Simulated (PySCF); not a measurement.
**Finite-field polarisability of Br²⁺ (bromine, charge +2)**

[Ar] 3d10 4s2 4p3, high-spin 4S determinant. All numbers are calculated (PySCF 2.14, scalar relativity through the core potential, in aug-cc-pVTZ-PP with ECP10MDF (6s5p4d2f, 55 functions)). Frozen: 3s2 3p6 3d10. Energy changes in a uniform field (μhartree):

| axis | F (au) | HF | MP2 | CCSD | CCSD(T) |
| --- | --- | --- | --- | --- | --- |
| x | 0.0049 | -100.790 | -99.029 | -98.960 | -98.918 |
| x | 0.0098 | -403.205 | -396.164 | -395.889 | -395.720 |

**Question.** Derive α along x at CCSD(T) from the two fields.

**Answer.** With ΔE = −αF²/2 − γF⁴/24, α = −(16 ΔE(F) − ΔE(2F))/(6F²) = 8.239 bohr³.

**Question.** And the mean polarisability at each level?

**Answer.** HF 8.395, MP2 8.249, CCSD 8.243, CCSD(T) 8.239 bohr³.
